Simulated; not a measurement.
An input meant for the cluster K₂S₂⁻ (charge -1, doublet; atoms displaced at random, 0.15 Å in each coordinate).

```yaml
crystal:
  periodic: [false, false, false]
  atoms:
    - {symbol: K, position_ang: [0.351714, -0.985880, -2.145944]}
    - {symbol: K, position_ang: [-1.295529, 0.228539, 1.627290]}
    - {symbol: S, position_ang: [1.232388, -0.641275, 0.895215]}
    - {symbol: S, position_ang: [0.207938, 1.475162, -0.466327]}
basis:
  gaussian: {orbitals: def2-TZVP, fitting: {mean_field: cc-pVTZ-jkfit}}
total_charge: -1
magnetization: {spin_polarized: true, initial_magnetization: 1}
hamiltonian: {xc: {name: PBE0}, dispersion: d4}
scf: {lower_state_search: off}
```

```sh
$ dft run in.yaml --threads 4 --pin off --events-out ev --progress --plain --max-ram 3916MiB
```

Output, abridged:

```
Functional definition: PBE0
Error: [file] the basis set cc-pVTZ-JKFIT has no functions for K
```

The highest occupied level of an anion often lies above zero with these methods, and sets without diffuse functions describe the outer electron poorly.

Cost: the run behind this (4 atoms in its input) lasted 0.05 s of wall time on 4 threads of Arm Neoverse V1. The host was shared with other jobs. The program was a development build.
